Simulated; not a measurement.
Species: Bh4+. Configuration: [Rn] 5f14 6d3. Calculated with a radial shooting solver on a logarithmic mesh with Libxc functionals: Dirac Kohn-Sham, PBE, spin-unpolarised, spherical densities, finite nucleus; open shells fill j = l - 1/2 first; Fermi nuclear charge, rms radius 5.97 fm (estimated from 0.836 A^(1/3) + 0.57 fm).

Normalised radial functions P(r) = r R(r) (large component), r in bohr:

```
   r/bohr * 6p1/2, o 6p3/2 (the largest magnitude, 1.13, reaches the edge; | marks zero, & curves that meet)
0.0005463                             &
 0.000636                             o*
0.0007463                             o*
0.0008689                             o*
 0.001011                             o*
 0.001178                             o*
 0.001371                             o*
 0.001596                             o*
 0.001873                             o*
  0.00218                             o*
 0.002538                             o *
 0.002955                             o *
  0.00344                             o *
 0.004005                             |o*
 0.004699                             |o *
 0.005471                             |o *
 0.006369                             |o *
 0.007414                             | o *
 0.008632                             | o *
  0.01005                             | o  *
  0.01179                             |  o *
  0.01373                             |  o *
  0.01598                             |   o *
  0.01861                             |   o *
  0.02166                             |    &
  0.02542                             |    &
  0.02959                             |  * o
  0.03445                             | * o
   0.0401                             *  o
  0.04669                          *  |o
  0.05435                        *   o|
  0.06378                      *   o  |
  0.07425                     *  o    |
  0.08644                      *o     |
   0.1006                       o*    |
   0.1171                        o   *|
   0.1364                            o|   *
     0.16                             |  o     *
   0.1863                             |      o  *
   0.2169                             |        &
   0.2525                             |   *   o
    0.294                         *   |   o
    0.345                  *       o  |
   0.4016              *    o         |
   0.4675                &            |
   0.5443                 o     *     |
   0.6336                       o     |   *
   0.7376                             |   o          *
   0.8656                             |             o         *
    1.008                             |                    o     *
    1.173                             |                       o *
    1.366                             |                    *  o
     1.59                             |              *    o
    1.851                             |         *    o
    2.172                             |    *    o
    2.529                             | *   o
    2.944                             |* o
    3.427                             *o
     3.99                             &
    4.644                             &
     5.45                             &
    6.345                             &
    7.387                             &
```

6p1/2: eigenvalue -106.35 eV, 4 radial nodes at r = 0.0394, 0.119, 0.274, 0.597 bohr, <r> = 1.14 bohr, 90 % of the charge inside 1.63 bohr. 6p3/2: eigenvalue -78.102 eV, 4 radial nodes at r = 0.0515, 0.143, 0.321, 0.698 bohr, <r> = 1.37 bohr, 90 % of the charge inside 1.96 bohr.

Run time: the run behind this took 0.24 s of wall time on one thread (processor not recorded).
